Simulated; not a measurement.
Reactions of C₅H₅Al (`C#[C][Al]([CH3])[C]#C`).

Program: an electronic-structure code. Geometries: PBE0-D4/def2-TZVP. ΔE: electronic, gas phase. CCSD(T)/CBS adds triple-zeta CCSD(T) − MP2 to the extrapolated MP2 energy (def2 sets, frozen cores). This one scheme is used for every species. For Ga outer-core shells are correlated without core-valence functions, which leaves a few kJ/mol of doubt a bond. Scalar relativity is left out up to krypton. One conformer a species, not always the lowest.

(1) Order these by ΔE at CCSD(T)/CBS, lowest first. (Estimate.)
A. `C#[C][Al]([CH3])[C]#C` + `CB(C)F` → `C#[C][Al]([CH3])[CH3]` + `C#CB(C)F`
B. `C#[C][Al]([CH3])[C]#C` + CH₄ → `C#[C][Al]([CH3])[CH3]` + acetylene
C. `C#[C][Al]([CH3])[C]#C` + `N=CO` → `C#COC=N` + `C#[C][AlH][CH3]`
D. `C#[C][Al]([CH3])[C]#C` + `CN[SiH2]F` → `C#CN(C)[SiH2]F` + `C#[C][AlH][CH3]`
E. `C#[C][Al]([CH3])[C]#C` + `[F][GaH][Cl]` → `C#[C][Al]([CH3])[F]` + `C#[C][GaH][Cl]`

Largest T1 diagnostic: 0.015, for `C#COC=N`.

Answers

(1) E (-79.3 kJ/mol), A (+27.6 kJ/mol), B (+71.4 kJ/mol), D (+119.8 kJ/mol), C (+185.5 kJ/mol).

Wall times of runs on species here (4 to 12 atoms): PBE0-D4/def2-TZVP relaxation (14 runs), 0.85 to 76 s each; PBE0-D4/def2-TZVP vibrational analysis (13 runs), 1.7 s to 3.2 min each. They ran on 2 to 4 threads of various AMD EPYC and Arm Neoverse processors (where recorded). Some hosts were shared with other jobs. The program was a development build.
